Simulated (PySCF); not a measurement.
Working out the ionisation energy of Rn²⁺

Rn²⁺ [Xe] 4f14 5d10 6s2 6p4 (3P) → Rn³⁺ [Xe] 4f14 5d10 6s2 6p3 (4S). All numbers are calculated (PySCF 2.14, the spin-free X2C one-electron Hamiltonian (Gaussian nucleus), in ANO-RCC-VTZP (8s7p5d3f2g, 93 functions)). Frozen: [Xe] 4f14 5d10. Energies in hartree (1 hartree = 27.21139 eV):

```json
{"part": "UHF", "Rn²⁺ (lower)": "-23553.896326", "Rn³⁺ (upper)": "-23552.884634"}
{"part": "CCSD correlation", "Rn²⁺ (lower)": "-0.096553", "Rn³⁺ (upper)": "-0.065660"}
{"part": "(T)", "Rn²⁺ (lower)": "-0.002300", "Rn³⁺ (upper)": "-0.001395"}
```

**Question.** What does Hartree-Fock give?

**Answer.** (-23552.884634) − (-23553.896326) = 1.011692 hartree = 27.530 eV.

**Question.** What do CCSD and CCSD(T) give?

**Answer.** The CCSD correlation energies differ by 0.030893 hartree = 0.841 eV and the triples by 0.000905 hartree = 0.025 eV, so CCSD gives 28.371 eV and CCSD(T) 28.396 eV.

Reference: 29.4 ± 1 eV (semi-empirical (NIST evaluation); NIST Atomic Spectra Database, ionization energies), between the lowest levels; spin-orbit coupling is absent from the calculation.

What remains against the reference includes basis incompleteness, the frozen core and higher excitations.
